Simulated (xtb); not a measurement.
H4Cl2Ga2, triplet, at a GFN2-xTB geometry of the parent state (such geometries of metal compounds can be far from the true shape) (a higher spin typed on purpose: for a closed-shell molecule this is an excited state); GFN2-xTB (xtb).

xtb was given this input:
```
$ xtb mol.xyz --gfn 2 --chrg 0 --uhf 2 --json

# file mol.xyz
8

Ga     1.62823657    -0.00036329    -0.00619101
Ga    -1.62823657     0.00036329     0.00619101
Cl     0.00032830     1.60113949    -0.00761274
H      2.36593194     0.00596088     1.35574437
H      2.35555095    -0.00701433    -1.37369677
Cl    -0.00032830    -1.60113949     0.00761274
H     -2.35555095     0.00701433     1.37369677
H     -2.36593194    -0.00596088    -1.35574437
```

Problem. Predict the main parts of the log of this xtb run.

Solution. 
```
   ID    Z sym.   atoms
    1   31 Ga     1, 2
    2   17 Cl     3, 6
    3    1 H      4, 5, 7, 8

           -------------------------------------------------
          |                Calculation Setup                |
           -------------------------------------------------

           -------------------------------------------------
          |                 G F N 2 - x T B                 |
           -------------------------------------------------

          ...................................................
          :                      SETUP                      :
          :.................................................:
          :  # basis functions                  44          :
          :  # atomic orbitals                  40          :
          :  # shells                           16          :
          :  # electrons                        24          :
          :  max. iterations                   250          :
          :  Hamiltonian                  GFN2-xTB          :
          :  restarted?                      false          :
          :  GBSA solvation                  false          :
          :  PC potential                    false          :
          :  electronic temp.          300.0000000     K    :
          :  accuracy                    1.0000000          :
          :  -> integral cutoff          0.2500000E+02      :
          :  -> integral neglect         0.1000000E-07      :
          :  -> SCF convergence          0.1000000E-05 Eh   :
          :  -> wf. convergence          0.1000000E-03 e    :
          :  Broyden damping             0.4000000          :
          :  net charge                          0          :
          :  unpaired electrons                  2          :
          ...................................................

 iter      E             dE          RMSdq      gap      omega  full diag
   1    -13.3516111 -0.133516E+02  0.158E+01    0.45       0.0  T
   2    -13.4380725 -0.864615E-01  0.109E+01    0.37       1.0  T
   3    -13.4293741  0.869847E-02  0.220E+00    0.43       1.0  T
   4    -13.4392937 -0.991963E-02  0.206E+00    0.66       1.0  T
   5    -13.4437895 -0.449578E-02  0.616E-01    0.58       1.0  T
   6    -13.4440212 -0.231732E-03  0.421E-01    0.71       1.0  T
   7    -13.4442003 -0.179111E-03  0.152E-01    0.73       1.0  T
   8    -13.4442499 -0.496146E-04  0.670E-02    0.80       1.0  T
   9    -13.4442603 -0.104031E-04  0.125E-02    0.81       2.8  T
  10    -13.4442607 -0.386255E-06  0.276E-03    0.81      12.8  T
  11    -13.4442607 -0.126806E-08  0.379E-03    0.81       9.3  T
  12    -13.4442608 -0.282184E-07  0.122E-03    0.82      28.9  T
  13    -13.4442608 -0.438101E-08  0.944E-04    0.82      37.4  T
  14    -13.4442608 -0.825853E-09  0.587E-04    0.82      60.2  T

   *** convergence criteria satisfied after 14 iterations ***

 transition dipole moment (au) for excitation:          12          13
     X       Y       Z
  -0.0000   0.0000  -0.0000  total (au/Debye):    0.000   0.000
 dE (eV)             :    6.919
 oscillator strength :  0.18554E-29

         :::::::::::::::::::::::::::::::::::::::::::::::::::::
         ::                     SUMMARY                     ::
         :::::::::::::::::::::::::::::::::::::::::::::::::::::
         :: total energy             -13.423419405275 Eh    ::
         :: gradient norm              0.033489940347 Eh/a0 ::
         :: HOMO-LUMO gap              0.815973388947 eV    ::
         ::.................................................::
         :: SCC energy               -13.444256507515 Eh    ::
         :: -> isotropic ES            0.007910072281 Eh    ::
         :: -> anisotropic ES          0.000119536391 Eh    ::
         :: -> anisotropic XC          0.004151281288 Eh    ::
         :: -> dispersion             -0.006074298132 Eh    ::
         :: repulsion energy           0.020837102240 Eh    ::
         :: add. restraining           0.000000000000 Eh    ::
         :: total charge              -0.000000000006 e     ::
         :::::::::::::::::::::::::::::::::::::::::::::::::::::

           -------------------------------------------------
          |                Property Printout                |
           -------------------------------------------------

    * Orbital Energies and Occupations

         #    Occupation            Energy/Eh            Energy/eV
      -------------------------------------------------------------
         1        2.0000           -1.1226630             -30.5492
         2        2.0000           -1.1189695             -30.4487
         3        2.0000           -0.6152788             -16.7426
         4        2.0000           -0.5981096             -16.2754
         5        2.0000           -0.5179248             -14.0935
         6        2.0000           -0.5080676             -13.8252
         7        2.0000           -0.5003756             -13.6159
         8        2.0000           -0.4916828             -13.3794
         9        2.0000           -0.4869429             -13.2504
        10        2.0000           -0.4780289             -13.0078
        11        1.9989           -0.4716355             -12.8339
        12        1.0011           -0.4586544             -12.4806
        13        1.0000           -0.2044030              -5.5621 (HOMO)
        14        0.0000           -0.1744166              -4.7461 (LUMO)
        15                         -0.1720580              -4.6819
        16                         -0.1612944              -4.3890
        17                         -0.1392794              -3.7900
        18                         -0.1378544              -3.7512
        19                         -0.0825562              -2.2465
        20                         -0.0693695              -1.8876
        21                         -0.0652123              -1.7745
        22                         -0.0399265              -1.0865
        23                         -0.0388911              -1.0583
        24                         -0.0385660              -1.0494
       ...                                ...                  ...
        40                          1.2898394              35.0983
      -------------------------------------------------------------
                  HL-Gap            0.0299865 Eh            0.8160 eV
             Fermi-level           -0.3272962 Eh           -8.9062 eV

     #   Z          covCN         q      C6AA      α(0)
     1  31 Ga       3.532    -0.297   226.746    33.769
     2  31 Ga       3.532    -0.297   226.746    33.769
     3  17 Cl       1.566     0.085    96.718    15.046
     4   1 H        0.906     0.106     1.734     2.060
     5   1 H        0.906     0.106     1.734     2.060
     6  17 Cl       1.566     0.085    96.718    15.046
     7   1 H        0.906     0.106     1.734     2.060
     8   1 H        0.906     0.106     1.734     2.060

 Mol. C6AA /au·bohr⁶  :       2955.458736
 Mol. C8AA /au·bohr⁸  :     211213.950756
 Mol. α(0) /au        :        105.869515

Wiberg/Mayer (AO) data.
largest (>0.10) Wiberg bond orders for each atom

 ---------------------------------------------------------------------------
     #   Z sym  total        # sym  WBO       # sym  WBO       # sym  WBO
 ---------------------------------------------------------------------------
     1  31 Ga   3.544 --     3 Cl   0.785     6 Cl   0.785     4 H    0.695
                             5 H    0.695     2 Ga   0.493
     2  31 Ga   3.544 --     6 Cl   0.785     3 Cl   0.785     8 H    0.695
                             7 H    0.695     1 Ga   0.493
     3  17 Cl   1.838 --     1 Ga   0.785     2 Ga   0.785
     4   1 H    0.931 --     1 Ga   0.695
     5   1 H    0.931 --     1 Ga   0.695
     6  17 Cl   1.838 --     2 Ga   0.785     1 Ga   0.785
     7   1 H    0.931 --     2 Ga   0.695
     8   1 H    0.931 --     2 Ga   0.695
 ---------------------------------------------------------------------------

Topologies differ in total number of bonds
Writing topology from bond orders to xtbtopo.mol

molecular dipole:
                 x           y           z       tot (Debye)
 q only:       -0.000       0.000       0.000
   full:       -0.000       0.000       0.000       0.000
molecular quadrupole (traceless):
                xx          xy          yy          xz          yz          zz
 q only:        0.633      -0.000      -1.268       0.000       0.009       0.634
  q+dip:      -10.012       0.003       3.904       0.061       0.010       6.108
   full:       -4.185       0.001       1.190       0.027       0.009       2.995

           -------------------------------------------------
          | TOTAL ENERGY              -13.423419405275 Eh   |
          | GRADIENT NORM               0.033489940347 Eh/α |
          | HOMO-LUMO GAP               0.815973388947 eV   |
           -------------------------------------------------

normal termination of xtb
```
